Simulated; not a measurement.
Reactions of C$_{2}$H$_{7}$FSi (`CC[SiH2]F`).

Calculated with an electronic-structure code (gas phase, PBE0-D4/def2-TZVP geometries, no zero-point term in ΔE). CCSD(T)/CBS is the MP2 limit (def2-TZVPP, def2-QZVPP) plus CCSD(T) − MP2 in def2-TZVPP, frozen cores. This one scheme is used for every species. def2 core potentials past Kr. For As, Br, I outer-core shells are correlated without core-valence functions, which leaves a few kJ/mol of doubt a bond. Scalar relativity is left out up to krypton. One conformer a species, not always the lowest.

```tsv
reaction	MP2/CBS(def2) (kcal/mol)	CCSD(T)/CBS(def2) (kcal/mol)
`CC[SiH2]F` → `FCC[SiH3]`	54.6	52.0
`CC[SiH2]F` + HI → `F[SiH2]I` + `CC`	-23.3	-21.4
`CC[SiH2]F` + NH₃ → `N[SiH2]F` + `CC`	-17.9	-17.4
`CC[SiH2]F` + `[SiH3]OBS` → `F[SiH2]OBS` + `CC[SiH3]`	-3.9	-4.1
`CC[SiH2]F` + `[SiH3][AsH2]` → `CC[AsH][SiH3]` + `F[SiH3]`	6.7	7.7
`CC[SiH2]F` + H₂ → `CC[SiH3]` + H–F	28.9	27.7
`CC[SiH2]F` → `CCF` + `[SiH2]`	113.0	105.7
`CC[SiH2]F` + HBr → `CC[SiH2]Br` + H–F	6.3	7.9
`CC[SiH2]F` + H₂O → `CC[SiH2]O` + H–F	10.8	11.2
`CC[SiH2]F` + `BN[SiH3]` → `BN([SiH3])[SiH2]F` + `CC`	-15.6	-15.0
```

Largest T1 diagnostic: 0.014, for `[SiH2]`.

Wall-clock times of runs on species here: PBE0-D4/def2-TZVP vibrational analysis (21 runs), 0.15 s to 3.4 min each. They ran on 2 to 4 threads of various AMD EPYC, Arm Neoverse and Intel Xeon processors (where recorded), plus one NVIDIA H100 GPU for one of the runs. Some shared hosts and GPUs; development build.
